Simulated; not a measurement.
Computed with an electronic-structure code on PBE0-D4/def2-TZVP structures; ΔE is electronic, products minus reactants. CCSD(T)/CBS adds triple-zeta CCSD(T) − MP2 to the extrapolated MP2 energy (def2 sets, frozen cores). Functionals use def2-TZVPP. Each species was taken in one conformer, which may not be the lowest.

Consider the ligand exchange at the Si–C bond: `O=C1OC1[SiH3]` + `OC(O)(O)F` → `OC(O)(F)O[SiH3]` + `O=C1CO1`.

CCSD(T)/CBS gives -91.0 kJ/mol.

Question: Another level gave -92.0 kJ/mol. Which?
A. ωB97M-V/def2-TZVPP
B. PBE0/def2-TZVPP
C. PBE-D4/def2-TZVPP
D. HF/def2-TZVPP

Answer: A. ωB97M-V -92.0, PBE0 -83.1, PBE-D4 -78.0, HF/def2-TZVPP -108.0 kJ/mol.

Largest T1 diagnostic among the species: 0.017.

In def2-TZVPP, CCSD(T) changes the Hartree–Fock value by +16.9 kJ/mol (the triples alone add +2.9 kJ/mol) and MP2 changes it by +15.1 kJ/mol. From PBE to PBE0 (25 % exact exchange), in def2-TZVPP and without D4, ΔE moves by −6.0 kJ/mol.

CCSD(T)/CBS has its own doubt, a few kJ/mol and more with outer-core shells, so smaller differences from it don't rank the levels.

Wall times of runs on species here (6 to 11 atoms): PBE0-D4/def2-TZVPP single point (4 runs), 1.1 to 4.1 s each on 2 to 4 threads; PBE0-D4/def2-TZVP vibrational analysis (3 runs), 37 s to 3 min each on 2 threads. They ran on various Arm Neoverse and Intel Xeon processors. The hosts were shared with other jobs. The program was a development build.
